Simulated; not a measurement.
Reactions of `OC([SiH3])[TeH]`.

Isolated molecules relaxed with PBE0-D4/def2-TZVP; ΔE leaves out vibrations. CCSD(T)/CBS is the MP2 limit (def2-TZVPP, def2-QZVPP) plus CCSD(T) − MP2 in def2-TZVPP, frozen cores. This one scheme is used for every species, atoms too. No spin–orbit coupling; open shells (•) take unrestricted orbitals. Spin–orbit coupling would lower the free atoms: a little for C, O, Si; strongly for Te. def2 core potentials past Kr. For Sn, Te outer-core shells are correlated without core-valence functions, so the limit isn't a true one: a few kJ/mol of doubt a bond, and 10 to 20 or more in all where bonds break to atoms. Each species was taken in one conformer, which may not be the lowest.

(1) Order these by ΔE at CCSD(T)/CBS, lowest first. (Best estimate.)
A. `OC([SiH3])[TeH]` + `CCCO` → `CCCO[SiH3]` + `OC[TeH]`
B. `OC([SiH3])[TeH]` + H–F → `OC(F)[TeH]` + SiH₄
C. `OC([SiH3])[TeH]` + `OC1=NC1` → `[TeH]C1=NC1` + `OC(O)[SiH3]`
D. `OC([SiH3])[TeH]` + `[F][AlH][NH][SiH3]` → `[SiH3][NH][AlH][TeH]` + `OC(F)[SiH3]`
E. `OC([SiH3])[TeH]` + `Cl[CH2][SnH3]` → `ClC[TeH]` + `O[CH]([SiH3])[SnH3]`
F. `OC([SiH3])[TeH]` → C• + 6 H• + O• + Si• + Te•
G. `OC([SiH3])[TeH]` → `C[Te][SiH2]O`
H. `OC([SiH3])[TeH]` + `FC1=C[SiH2]1` → `[SiH3]C1=C[SiH2]1` + `OC(F)[TeH]`

Largest T1 diagnostic: 0.014, for `FC1=C[SiH2]1`.

Results:

(1) G (-59.8 kcal/mol), A (-23.2 kcal/mol), H (-13.6 kcal/mol), C (+1.3 kcal/mol), E (+5.0 kcal/mol), B (+12.0 kcal/mol), D (+25.2 kcal/mol), F (+747.5 kcal/mol).

Wall-clock times of runs on species here (2 to 15 atoms): PBE0-D4/def2-TZVPP single point (19 runs), 0.15 to 4.7 s each on 2 to 4 threads; PBE0-D4/def2-TZVP vibrational analysis (14 runs), 1.2 s to 2.6 min each on 2 threads. They ran on various AMD EPYC, Arm Neoverse and Intel Xeon processors (where recorded). Some hosts were shared, and the program was a development build.
